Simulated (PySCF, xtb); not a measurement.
BH₂F, SMILES BF.

Geometry: PBE0-D3(BJ)/def2-TZVPD.

Calculation: PySCF 2.14.0 with C-PCM-B3LYP/def2-TZVPD.

The values are the electrostatic part of the solvation free energy, E(continuum) − E(gas) at the gas-phase geometry, in a cavity of scaled van der Waals radii (PySCF's table); cavitation and dispersion terms are not included. In vacuum the orbital gap is 7.66 eV. The dipole moment in vacuum is 0.76 D.

Q: Estimate the values in water (ε = 78.36), tetrahydrofuran (ε = 7.43), acetone (ε = 20.49). (Estimate from the structure and the level; the computed values follow.)

A: 
| solvent | ε | ΔG(elec) (kcal/mol) | dipole (D) | gap (eV) |
|---|---|---|---|---|
| water | 78.36 | -0.9 | 0.90 | 7.75 |
| tetrahydrofuran | 7.43 | -0.7 | 0.88 | 7.74 |
| acetone | 20.49 | -0.8 | 0.89 | 7.74 |

For comparison, GFN2-xTB/ALPB(water) (xtb, at the GFN2-xTB geometry, all terms of that model) gives -0.7 kcal/mol.
